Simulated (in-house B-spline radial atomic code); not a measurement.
## Response and correlation of Lr3+

Closed shell [Rn] 5f14. Computed with a B-spline radial code for spherical atoms: Dirac-Hartree-Fock, relativistic RPA (time-dependent Dirac-Hartree-Fock) for the response and second-order many-body perturbation theory for correlation, no-pair Dirac-Coulomb Hamiltonian, finite nucleus.

Command:
```bash
python run_mb.py task.json out
```
Settings (nuclear radius in fm, box in bohr, cutoff in hartree):
```
basis_form          2
Z                   103
core_configuration  [Rn] 5f14
rms_radius          5.94651
mass_number         266
speed_of_light      137.036
box_radius          14.844
lmax                7
intervals           62
virtual_cutoff      265225.0
```

Time taken, with all properties: 32 s on 1 thread of Intel(R) Xeon(R) 6975P-C (shared host).

```
multipole (bohr³, bohr⁵, bohr⁷)  uncoupled  coupled RPA
                         dipole     8.1074       5.9997
                     quadrupole     9.6504       11.504
                       octupole     62.432            ?
```

Q: What is the coupled octupole polarisability?

A: 84.725 atomic units, +36 % against the uncoupled value.

Q: Which subshells carry the dipole polarisability?

A: 6p3/2 51.1 %, 5f7/2 27.4 %, 5f5/2 14.8 %.

Q: What does the dipole shielding factor come to?

A: The dipole shielding factor is 0.974, against the exact N/Z = 100/103 = 0.971 of the non-relativistic theorem.

Dipole polarisability at imaginary frequency:

| u (Eh) | α(iu) (bohr³) |
| --- | --- |
| 0 | 6 |
| 0.16 | 5.875 |
| 0.4 | 5.36 |
| 0.8 | 4.308 |
| 1.2 | 3.424 |
| 1.6 | 2.761 |
| 2.4 | 1.902 |
| 3.2 | 1.394 |
| 4 | 1.069 |
| 5.6 | 0.6887 |
| 8 | 0.4115 |
| 12 | 0.2185 |
| 16 | 0.1371 |
| 24 | 0.07061 |
| 40 | 0.03067 |
| 80 | 0.009607 |

Q: What dispersion coefficients follow for two such ions (the dispersion part alone)?

A: C6 = (3/π)∫α(iu)²du = 40.61 hartree·bohr⁶ and C8 = 438.4 hartree·bohr⁸.

Lowest J = 1 odd-parity excitations:

```
energy (eV)  oscillator strength  leading channel  weight
     13.638               0.0443     5f7/2 → d5/2   0.715
     16.479                0.199     5f5/2 → d5/2   0.516
     16.528               0.0531     5f5/2 → d3/2   0.564
      25.91                0.003     6p3/2 → d3/2   0.723
     27.718                0.335     6p3/2 → s1/2   0.885
       29.9                0.406     5f7/2 → d5/2   0.813
     31.366                 2.19     6p3/2 → d5/2   0.528
     32.887                0.277     5f5/2 → d5/2   0.459
```

Second-order correlation energy by the highest angular momentum of the excited pair (hartree): s -0.04947, p -0.3529, d -1.062, f -1.9, g -2.627, h -0.8611, i -0.4016, k -0.1981.

Q: What is the second-order correlation energy at the partial-wave limit?

A: The listed waves sum to -7.4521 hartree; extrapolating the increments as (l + 1/2)⁻⁴ gives -7.8571 hartree, -2.14 eV per electron.
